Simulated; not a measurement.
A set of 12 reactions (ligand exchange), with CCSD(T)/CBS values in kJ/mol:

```csv
reaction,ΔE
`CBP` + `CCS` → `CBSCC` + PH₃,-73.9
`[NH2][GeH2][SiH2]Cl` + NH₃ → `N[SiH2][GeH2][NH2]` + HCl,52.6
`C=C([SiH3])[NH][AlH2]` + `NBO` → `OB[NH][AlH2]` + `C=C(N)[SiH3]`,14.7
`OC#C[SiH3]` + `NC[SeH]` → `NC[Se][SiH3]` + `C#CO`,-26.1
`C[O][GeH2][C]#N` + H₂Se → `C[O][GeH2][SeH]` + `C#N`,-49.1
`[OH][Al]([F])[CH2][SiH3]` + `O[SiH3]` → `[OH][Al]([F])[O][SiH3]` + `C[SiH3]`,-137.6
`C[N](C)[Sc]([NH2])[NH2]` + HCl → `[NH2][Sc]([NH2])[Cl]` + `CNC`,-127.6
`O[SiH]([SiH3])[O][AlH2]` + `C=C=N` → `C=C=[N][AlH2]` + `O[SiH](O)[SiH3]`,41.9
`[OH][AlH][AlH2]` + CH₃NH₂ → `C[NH][AlH][OH]` + `[AlH3]`,-87.7
`N[SiH](F)Cl` + CH₃SH → `CS[SiH](N)F` + HCl,39.3
`[Cl][Ga]([Cl])[I]` + `O[SiH3]` → `[SiH3][O][Ga]([Cl])[Cl]` + HI,58.5
`[NH2][Zn][AlH][Cl]` + H₂S → `[NH2][Zn][SH]` + `[AlH2][Cl]`,-57.9
```

Program: an electronic-structure code. Geometries: PBE0-D4/def2-TZVP. ΔE: electronic, gas phase. CCSD(T)/CBS adds triple-zeta CCSD(T) − MP2 to the extrapolated MP2 energy (def2 sets, frozen cores). This one scheme is used for every species. Functionals use def2-TZVPP. B3LYP here is the variant with VWN-RPA as its local correlation; programs differ in this. Elements past krypton have def2 core potentials. For Ga, Ge, I, Sc, Se outer-core shells are correlated without core-valence functions, which leaves a few kJ/mol of doubt a bond. Scalar relativity is left out up to krypton. One conformer a species, not always the lowest.

Question: Give the mean, mean absolute and largest difference (level minus CCSD(T)/CBS, kJ/mol) for: PBE-D4, PBE0-D4, B3LYP-D4, ωB97X-V, ωB97M-V, B2PLYP, PBE, r2SCAN, SCS-MP2/def2-TZVPP, CCSD(T)/def2-TZVPP, HF/def2-QZVPP, MP2/def2-QZVPP, MP2/CBS(def2), CCSD/CBS(def2). (Best estimate.)

Answer: The calculation gave: 
| level | mean | mean absolute | largest |
| --- | --- | --- | --- |
| PBE-D4 | 3.3 | 6.7 | 15.9 |
| PBE0-D4 | 1.9 | 5.4 | 13.4 |
| B3LYP-D4 | -0.2 | 2.4 | 8.0 |
| ωB97X-V | -0.1 | 2.4 | -9.4 |
| ωB97M-V | -0.9 | 2.9 | -9.8 |
| B2PLYP | -0.7 | 3.7 | -8.0 |
| PBE | 3.9 | 6.9 | 19.0 |
| r2SCAN | -0.4 | 2.8 | -8.5 |
| SCS-MP2/def2-TZVPP | -1.6 | 4.2 | -9.3 |
| CCSD(T)/def2-TZVPP | -0.1 | 2.6 | -8.7 |
| HF/def2-QZVPP | -3.0 | 11.3 | -38.0 |
| MP2/def2-QZVPP | -2.1 | 3.2 | -12.1 |
| MP2/CBS(def2) | -2.0 | 4.1 | -11.9 |
| CCSD/CBS(def2) | -0.2 | 1.6 | -4.9 |

The largest T1 diagnostic in the set is 0.015, for `[NH2][Zn][SH]` (customary mark 0.02).

CCSD(T)/CBS is a level of theory with its own doubt, and the functionals carry their triple-zeta basis error, so these figures describe this set and don't rank the functionals.

Wall-clock times of runs on species here (2 to 16 atoms): PBE-D4/def2-TZVPP single point (45 runs), 0.2 to 15 s each on 2 to 4 threads, plus one NVIDIA H100 GPU for one of the runs; B97M-V/def2-TZVPP single point (38 runs), 0.55 to 13 s each on 2 to 4 threads, plus one NVIDIA H100 GPU for one of the runs; PBE0-D4/def2-TZVP relaxation (45 runs), 0.6 s to 1.9 min each on 2 to 4 threads, plus one NVIDIA H100 GPU for 3 of the runs; PBE0-D4/def2-TZVP vibrational analysis (38 runs), 1.5 s to 4.5 min each on 2 to 4 threads, plus one NVIDIA H100 GPU for 2 of the runs. They ran on various AMD EPYC, Arm Neoverse and Intel Xeon processors (where recorded). Some hosts and some GPUs were shared, so the times are rough. The program was a development build.
